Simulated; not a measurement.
Basis sets compared for In(CNMe)H3 (C₂H₆InN). Total charge 0; singlet. Geometry PBE-D4/def2-SVP. The program on 2 threads of Arm Neoverse V1 on a shared host; times are rough, and most runs start from earlier orbitals.

```xyz
10

C    -0.0756   -0.2194   -0.0738
C     0.7374    2.1080    0.7155
In   -0.8322   -2.3784   -0.8074
N     0.2937    0.8379    0.2847
H     1.6077    1.9943    1.3920
H    -0.0766    2.6281    1.2585
H     1.0369    2.7197   -0.1586
H    -2.1421   -1.8035   -1.8196
H    -1.2144   -3.0136    0.7805
H     0.6651   -2.8731   -1.5719
```

In the def2 sets In takes a core potential; there is no spin–orbit coupling. Another isomer (singlet) lies 0.89 eV lower at PBE0-D4/def2-TZVP; other spin states weren't run for this one.

Binding counts from free atoms (C triplet, In doublet, N quartet, H doublet) in the same basis, without a counterpoise term.

```tsv
level	functions	energy (Eh)	HOMO (eV)	LUMO (eV)	binding per atom (eV)	wall time
PBE-D4/def2-SVP	98	-324.3493	-5.91	-1.77	3.47	1.2 s
PBE0-D4/def2-SVP	98	-324.3616	-7.08	-0.73	3.40	1.6 s
```

Question: Estimate the rows for PBE-D4/def2-TZVP (with forces), PBE0-D4/def2-TZVP.

Answer: 
```tsv
level	functions	energy (Eh)	HOMO (eV)	LUMO (eV)	binding per atom (eV)	wall time
PBE-D4/def2-TZVP (with forces)	179	-324.5075	-6.00	-1.86	3.45	3.1 s
PBE0-D4/def2-TZVP	179	-324.5167	-7.15	-0.82	3.38	3.3 s
```
